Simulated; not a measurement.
Starting geometry of a relaxation: ZnCl2 (intended: SMILES [Cl][Zn][Cl]), every atom displaced at random, sigma 0.40 A.

```xyz
3

Zn    -0.1724    -0.1074     0.3537
Cl     1.4878     0.4346    -1.9175
Cl    -1.3154    -0.3273     1.5639
```
Charge 0, spin multiplicity 1.

Calculation: PBE/def2-TZVP, restricted.

After 5 energy evaluations the energy has fallen by 418.5 kJ/mol and the intended bonds are there. Against the start: Newly counted as bonds: Zn1–Cl2 (2.87 → 2.09 Å). The end point (D∞h): minimum.

Final geometry:
Bond lengths (Å): Zn1–Cl2 2.091, Zn1–Cl3 2.091; angles (°): Cl2–Zn1–Cl3 179.9.

Bonds are judged by distance (1.2 times the sum of covalent radii, 1.32 for bridging hydrogen, 1.5 where pieces are held stiffly; atoms across a flat four-ring of two O, N, S or halogen bridges, and doubly bridged s-block atoms, are not joined).
